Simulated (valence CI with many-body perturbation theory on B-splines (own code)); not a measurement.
# Sensitivity of CI+MBPT for Ir54+

Calculated by valence CI with perturbative core correlation (CI+MBPT): five valence electrons over a frozen Dirac-Fock core [Ar], radial functions for each j: 6 s, 6 p, 5 d, 5 f, 1 g, with the one-electron correlation potential Σ1, the two-electron term Σ2, the three-electron term Σ3, Breit, model QED; selected CI, second order for the rest, scaled by the run's own slope (own B-spline code, finite nucleus).

The last digits are not significant, and no measured levels were compared; by estimate large intervals hold to a few tenths of a per cent, small ones and those within an open d or f shell to about a per cent. Among the levels kept, up to 420 cm⁻¹ of a level comes from second order outside the variational space, and about a tenth of that is noise between levels of different J, which matters for small intervals. Only levels of the ground parity were solved; by the run's estimate the other parity begins above the list, which can be wrong where configurations are misplaced.

The reference run has the lowest level (3d3/2^4 3d5/2) J=5/2 and an ionisation energy of 5229.41 eV. Its largest variational space holds 9999 state functions.

Levels are named by their leading jj configuration (3d3/2^4 stands for four electrons in 3d with j = 3/2), which in mixed levels can hold well under half, so a name can repeat and another be missing. Letters in brackets count levels of one name in rising energy.

Changed runs:
A. Davidson tolerance 2e-05 → 0.0003
B. three-electron term on → off
C. natural orbitals for correlation on → off; lowest core n in screening and Σ2 1 → 2
D. size limit of the variational space 10000 → 100; second order for the rest on → off (bad on purpose)

Excitation energies of the reference run in cm⁻¹, and shifts in cm⁻¹:

```tsv
Level	Reference	A	B	C	D
(3d3/2^3 3d5/2^2) J=5/2 [a]	585382	0	-1779	-1450	-2365
(3d3/2^3 3d5/2^2) J=7/2 [a]	682808	0	-1163	-436	-897
(3d3/2^3 3d5/2^2) J=11/2	692404	0	+183	-682	-2260
(3d3/2^3 3d5/2^2) J=3/2 [a]	699882	0	-409	-82	-1513
(3d3/2^3 3d5/2^2) J=9/2	741555	0	-747	+50	-693
(3d3/2^3 3d5/2^2) J=5/2 [b]	775015	0	-1757	+569	+632
(3d3/2^3 3d5/2^2) J=1/2	809526	0	-1329	+838	-388
(3d3/2^3 3d5/2^2) J=7/2 [b]	812007	0	+43	+771	+930
(3d3/2^3 3d5/2^2) J=3/2 [b]	962761	0	-1102	+2555	+1740
(3d3/2^2 3d5/2^3) J=5/2 [a]	1258600	0	-1800	-1605	-2551
(3d3/2^2 3d5/2^3) J=7/2 [a]	1333370	0	-1664	-1054	-1804
(3d3/2^2 3d5/2^3) J=11/2	1335330	+0.1	-584	-1456	-3425
Ionisation energy (eV)	5229.41	0	-0.25	-0.48	-1.96
```

Time and hardware: 5 timed runs behind this needed 9.5 to 18 s of wall time each (median 18 s), on one thread of Intel Xeon 6975P-C (Granite Rapids). The hosts were shared with other jobs, which can slow a run.
